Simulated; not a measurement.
What each rung costs, and what it gives

Saddle point of C3H10Si, singlet (C₃H₁₀Si (CC[SiH2]C) → CH₄Si ([CH3][SiH]) + C₂H₆ (CC); bonds formed: C2–H4; bonds broken: Si1–C2, Si1–H4), PBE0-D4/def2-TZVP structure:

```csv
atom,x (Å),y (Å),z (Å)
Si1,-0.2460,1.6067,0.2913
C2,1.0447,-0.2591,0.4283
C3,1.0082,-1.1713,-0.7740
H4,1.0088,1.0643,-0.3470
H5,-0.0101,1.7955,1.7520
C6,-1.8265,0.6117,0.0180
H7,0.4614,-0.6412,1.2648
H8,2.0540,-0.0391,0.7780
H9,1.4966,-2.1258,-0.5555
H10,1.5182,-0.7318,-1.6361
H11,-0.0179,-1.3928,-1.0752
H12,-1.9186,-0.2485,0.6876
H13,-2.6871,1.2661,0.1839
H14,-1.8857,0.2655,-1.0162
```

Barriers are electronic and count from the start structure reached by relaxing down the imaginary mode.

Computed with an electronic-structure code (basis: as named in each row); correlated methods freeze the cores. B3LYP uses VWN-RPA correlation. Extrapolation: Hartree–Fock as exp(−7.88 √X), correlation as X^−2.97.

Times are rough, for one single point on 4 threads of a shared host (Arm Neoverse V2).

The estimate by CCSD(T) at an estimated basis limit (MP2 extrapolated from triple and quadruple zeta, plus CCSD(T) − MP2 in triple zeta) is 304.7 kJ/mol.

```csv
method,basis,time (s),barrier (kJ/mol),method less estimate
HF,STO-3G,under 1,541.9,237.2
PBE-D4,STO-3G,under 1,396.2,91.6
SPW92,def2-SVP,under 1,257.9,-46.8
B3LYP-D4,6-31G,under 1,280.7,-24.0
PBE-D4,def2-SVP,under 1,266.8,-37.9
PBE0-D4,def2-SVP,under 1,295.2,-9.5
SPW92,def2-TZVPP,1,258.4,-46.2
PBE-D4,def2-TZVPP,2,267.1,-37.5
BLYP-D4,def2-TZVPP,2,273.9,-30.8
B3LYP-D4,def2-TZVPP,2,297.2,-7.4
BHLYP-D4,def2-TZVPP,2,330.9,26.3
PBE0-D4,def2-TZVPP,2,295.3,-9.3
CAM-B3LYP-D4,def2-TZVPP,3,316.0,11.3
r2SCAN-D4,def2-TZVPP,4,288.1,-16.5
wB97M-V,def2-SVP,4,308.8,4.1
r2SCAN0-D4,def2-TZVPP,4,307.7,3.1
CCSD(T),def2-SVP,4,306.8,2.1
RPA on PBE,def2-TZVPP,5,297.6,-7.1
B2PLYP,def2-TZVPP,6,304.8,0.1
PBE-QIDH,def2-TZVPP,6,315.2,10.5
wB97X-V,def2-TZVPP,6,322.8,18.1
B97M-V,def2-TZVPP,8,293.0,-11.7
wB97M-V,def2-TZVPP,8,309.6,5.0
MP2,def2-QZVPP,25,308.8,4.1
CCSD(T),def2-TZVPP,130,304.6,-0.1
```

All methods are single points on the PBE0-D4 structures.

T1 diagnostic: at most 0.014. The restricted Hartree–Fock reference is unstable towards an unrestricted one at one or more of these structures.

Losses and insertions of silylenes and their heavier kin drive the gas-phase chemistry of silicon and germanium vapour deposition.

Labels in which every atom is bracketed show which atoms are joined, not bond orders.
